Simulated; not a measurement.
Values are calculated unless marked as measured or tabulated.
Correlation energies from several functionals, in hartree. Species: No [Rn] 5f14 7s2; Be [He] 2s2. Code: a radial shooting solver on a logarithmic mesh with Libxc functionals. Model: non-relativistic Kohn-Sham, r2SCAN, spin-polarised, spherical densities, point nucleus; meta-GGA in the generalised Kohn-Sham scheme. Every spin shell is full or empty, so the densities are truly spherical. Functionals are evaluated on that one density, not self-consistently.

[
 {"functional": "PW92", "No": "-10.973", "Be": "-0.22430"},
 {"functional": "PZ", "No": "-10.987", "Be": "-0.22402"},
 {"functional": "Wigner", "No": "-5.5273", "Be": "-0.18361"},
 {"functional": "Chachiyo", "No": "-10.863", "Be": "-0.21911"},
 {"functional": "PBE", "No": "-6.6177", "Be": "-0.085823"},
 {"functional": "PBEsol", "No": "-7.3637", "Be": "-0.10472"},
 {"functional": "P86", "No": "-7.4076", "Be": "-0.093620"},
 {"functional": "PW91", "No": "-7.0750", "Be": "-0.094536"},
 {"functional": "AM05", "No": "-10.394", "Be": "-0.19653"},
 {"functional": "TPSS", "No": "-6.6150", "Be": "-0.087199"},
 {"functional": "revTPSS", "No": "-6.6640", "Be": "-0.092748"},
 {"functional": "SCAN", "No": "-6.6863", "Be": "-0.083018"}
]

Time and hardware: of two timed runs behind this, the shorter took 0.1 s of wall time and the longer 0.38 s, on one thread (processor not recorded).
